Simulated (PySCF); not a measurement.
# Substituent effects on chemical shifts

Parent skeleton `[CH2:1]=[CH:2][SiH:3]([C:4]#[N:5])[CH:6]=[O:7]`; one hydrogen on atom 1 is replaced by X. Hydrogens on one atom are averaged.

All values are calculated (PySCF 2.14): GIAO PBE0/pcSseg-1 shieldings, geometry: GFN2-xTB. In vacuum, single conformer, no relativistic terms, rapidly exchanging positions averaged.

References, each an isolated molecule treated in the same way: 13C (σref 186.93) and 29Si (σref 349.16) and 1H (σref 31.72) vs TMS; 15N (σref 267.73) vs NH3; 17O (σref 336.08) vs H2O.

Known members:
```
       X     C1     C2    Si3     C4     N5     C6     O7  H(C1)  H(C2)
    C2H5  172.9  115.3  -80.8  123.3  366.7  239.4  944.3   6.84   5.97
 CH2OCH3  171.5  121.8  -68.3  121.9  372.4  237.3  942.5   7.40   5.79
   OC2H5  171.7   79.0  -83.0  123.7  365.2  243.6  931.7   7.84   3.96
propynyl  145.3  130.8  -68.6  122.3  371.3  238.0  944.5   6.90   6.12
```

Four more derivatives gave (δ, ppm):
| compound | C1 | C2 | Si3 | C4 | N5 | C6 | O7 | H(C1) | H(C2) |
| --- | --- | --- | --- | --- | --- | --- | --- | --- | --- |
| 1 | 166.5 | 117.6 | -77.5 | 123.8 | 367.8 | 242.7 | 916.4 | 7.19 | 5.72 |
| 2 | 154.2 | 135.6 | -87.7 | 121.8 | 370.6 | 242.9 | 939.4 | 7.81 | 7.25 |
| 3 | 166.0 | 120.4 | -84.6 | 124.3 | 365.0 | 239.3 | 925.5 | 7.54 | 5.65 |
| 4 | 162.2 | 126.1 | -93.7 | 129.0 | 351.6 | 235.5 | 822.3 | 7.23 | 6.03 |

**Question.** Their substituents are CH2NH2, COCH3, allyl, isopropenyl. Which is which?

**Answer.** 1: X = allyl (C=CC/C=C\[Si@@H](C#N)C=O); 2: X = COCH3 (CC(=O)/C=C/[Si@@H](C#N)C=O); 3: X = isopropenyl (C=C(C)/C=C\[Si@H](C#N)C=O); 4: X = CH2NH2 (N#C[Si@@H](C=O)/C=C\CN).

Unscaled 17O shifts of doubly bonded oxygen tend to come out too high, by tens of ppm or more. Experimental scales use liquid or dissolved standards, which lie at an offset from isolated NH3 (liquid NH3: subtract about 20 ppm) and H2O (liquid H2O: subtract about 36 ppm). Unscaled 15N shifts of sp2 nitrogen come out 20 to 40 ppm too high even then.

Run times: 8 timed runs behind this (PBE0/pcSseg-1 NMR shielding; inputs of 17 to 19 atoms) took 1.7 to 2.6 min of wall time each (median 2.1 min), on one thread of Intel Xeon at 2.5 GHz. The hosts were shared, so the times are rough.
